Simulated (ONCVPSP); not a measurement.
**Cutoff test, Th (Z = 90), ONCV**

```json
{
  "Element": "Th (Z = 90)",
  "Generator": "ONCVPSP 4.0.1",
  "Type": "optimised norm-conserving Vanderbilt (ONCV)",
  "Functional": "PBE",
  "Relativity": "scalar-relativistic",
  "Frozen core": "[Xe] 4f14 5d10 6s2",
  "Valence charge": "10",
  "Reference configuration": "6p6 6d2 7s2",
  "Partial waves": "7s: rc 3.50 bohr, ncon 5, nbas 10, qcut 1.7 1/bohr, 3 projectors, debl 2.7 Ha; 6p: rc 2.85 bohr, ncon 4, nbas 7, qcut 4.2 1/bohr, 2 projectors, debl 3 Ha; 6d: rc 3.55 bohr, ncon 4, nbas 8, qcut 4.1 1/bohr, 2 projectors, debl 2.2 Ha; f scattering state at 0.12 Ha: rc 2.75 bohr, ncon 4, nbas 8, qcut 4.1 1/bohr, 2 projectors, debl 3.7 Ha",
  "Local potential": "polynomial inside 2.05 bohr (lpopt 5, dvloc0 2 Ha)",
  "Core correction": "Teter function, fcfact 4.75, rcfact 1.3"
}
```

In the f channel the program set the typed energies aside and used -0.140, 3.560 Ha.

Task: For each optimised wave give the share of its norm inside rc, the residual kinetic energy above qcut (Ha) and the cutoffs (Ha) for errors of 10, 1, 0.1 and 0.01 mHa per electron.

Result:

| wave | norm inside rc | residual KE | 10 mHa | 1 mHa | 0.1 mHa | 0.01 mHa |
| --- | --- | --- | --- | --- | --- | --- |
| 7s | 0.372 | 2.0e-03 | 0.9 | 1.9 | 7.2 | 18.9 |
| s projector 2 | 0.215 | 5.6e-01 | 9.9 | 26.3 | 30.2 | 33.2 |
| s projector 3 | 0.145 | 1.1e+00 | 13.0 | 34.7 | 39.2 | 45.0 |
| 6p | 0.927 | 7.7e-06 | 3.2 | 4.2 | 6.1 | 9.1 |
| p projector 2 | 0.179 | 4.0e-04 | 4.4 | 7.4 | 20.6 | 25.8 |
| 6d | 0.690 | 4.4e-08 | 3.3 | 4.6 | 5.7 | 6.6 |
| d projector 2 | 0.237 | 2.1e-05 | 4.6 | 6.2 | 7.6 | 10.0 |
| f projector 1 | 0.917 | 4.6e-02 | 20.9 | 35.2 | 45.8 | 68.6 |
| f projector 2 | 0.150 | 6.9e-01 | 41.2 | 47.8 | 62.1 | 94.7 |

The occupied waves need 4.6 Ha and 7.2 Ha for 1 and 0.1 mHa. The cutoffs count occupied waves only; projector 2 of the f channel, the hardest unoccupied one, needs 48 Ha at the loose tolerance. Note: no bound ghost flagged; GHOST(+) flagged for s at 64.2 eV.

The ONCVPSP run behind this took 5 s of wall time on one thread (processor not recorded).
